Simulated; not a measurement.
Isolated molecules relaxed with PBE0-D4/def2-TZVP; ΔE leaves out vibrations. CCSD(T)/CBS is the MP2 limit (def2-TZVPP, def2-QZVPP) plus CCSD(T) − MP2 in def2-TZVPP, frozen cores. DFT in def2-TZVPP. For Ge outer-core shells are correlated without core-valence functions, which leaves a few kJ/mol of doubt a bond. Scalar relativity is left out up to krypton. Each species was taken in one conformer, which may not be the lowest.

Consider the formal exchange of groups at a Ge–C bond: `O[CH2][GeH2][SiH3]` + `C#COC(C)F` → `C#[C][GeH2][SiH3]` + `CC(F)OCO`.

```csv
level,ΔE (kcal/mol)
B2PLYP,-27.4
CCSD(T)/def2-TZVPP,-29.1
```

Q: What does CCSD(T)/CBS give? (Best estimate.)

A: the program gave: -28.4 kcal/mol. The listed levels differ from it by 1.0, -0.7 kcal/mol.

Largest T1 diagnostic among the species: 0.013.

From PBE to PBE0 (25 % exact exchange), in def2-TZVPP and without D4, ΔE moves by −1.3 kcal/mol. In def2-TZVPP, CCSD(T) changes the Hartree–Fock value by +1.1 kcal/mol (the triples alone add +0.1 kcal/mol) and MP2 changes it by +1.1 kcal/mol.

CCSD(T)/CBS has its own doubt, a few kJ/mol and more with outer-core shells, so smaller differences from it don't rank the levels.

Wall times of runs on species here: CCSD(T)/def2-TZVPP single point (4 runs), 4.5 s to 4.4 min each. They ran on 2 to 4 threads of various AMD EPYC and Arm Neoverse processors, plus one NVIDIA H100 GPU for one of the runs. Shared hosts and GPUs; development build.
